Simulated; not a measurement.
Results of a calculation; reference values are marked as such.
Ge3+, 29 electrons, occupied as [Ar] 3d10 4s1. Level of theory: Dirac Kohn-Sham, PBE, spin-unpolarised, spherical densities, finite nucleus; Fermi nuclear charge, rms radius 4.0742 fm (a radial shooting solver on a logarithmic mesh with Libxc functionals).

Normalised radial functions P(r) = r R(r) (large component), r in bohr:

r          3d3/2    4s1/2
0.003946  0.0000   0.0542
0.004485  0.0000   0.0602
0.005097  0.0001   0.0668
0.005839  0.0001   0.0743
0.006637  0.0001   0.0819
0.007543  0.0002   0.0899
0.008642  0.0003   0.0987
0.009822  0.0004   0.1072
0.01116   0.0006   0.1157
0.01279   0.0009   0.1244
0.01454   0.0013   0.1320
0.01665   0.0019   0.1389
0.01893   0.0026   0.1438
0.02151   0.0038   0.1466
0.02465   0.0054   0.1463
0.02801   0.0077   0.1423
0.03184   0.0107   0.1337
0.03648   0.0153   0.1188
0.04146   0.0213   0.0984
0.04712   0.0295   0.0715
0.05398   0.0414   0.0355
0.06135   0.0564  -0.0048
0.07029   0.0777  -0.0532
0.07989   0.1040  -0.1019
0.0908    0.1378  -0.1504
0.104     0.1836  -0.1970
0.1182    0.2374  -0.2308
0.1344    0.3027  -0.2494
0.154     0.3853  -0.2461
0.175     0.4751  -0.2169
0.2005    0.5819  -0.1559
0.2278    0.6898  -0.0717
0.259     0.8004   0.0327
0.2967    0.9142   0.1541
0.3372    1.0104   0.2635
0.3832    1.0882   0.3514
0.4391    1.1426   0.4033
0.499     1.1611   0.3996
0.5672    1.1454   0.3386
0.6498    1.0923   0.2128
0.7385    1.0125   0.0473
0.8461    0.9029  -0.1598
0.9616    0.7845  -0.3622
1.093     0.6590  -0.5494
1.252     0.5262  -0.7085
1.423     0.4084  -0.8038
1.617     0.3029  -0.8368
1.853     0.2083  -0.8027
2.106     0.1376  -0.7148
2.394     0.0848  -0.5899
2.743     0.0464  -0.4406
3.117     0.0240  -0.3059
3.571     0.0105  -0.1863
4.059     0.0043  -0.1042
4.613     0.0015  -0.0515
5.285     0.0004  -0.0209
6.007     0.0001  -0.0076

3d3/2: eigenvalue -63.441 eV, 0 radial nodes, <r> = 0.722 bohr, 90 % of the charge inside 1.22 bohr. 4s1/2: eigenvalue -40.450 eV, 3 radial nodes at r = 0.0605, 0.249, 0.763 bohr, <r> = 1.85 bohr, 90 % of the charge inside 2.71 bohr.

The run behind this took 0.12 s of wall time on one thread (processor not recorded).
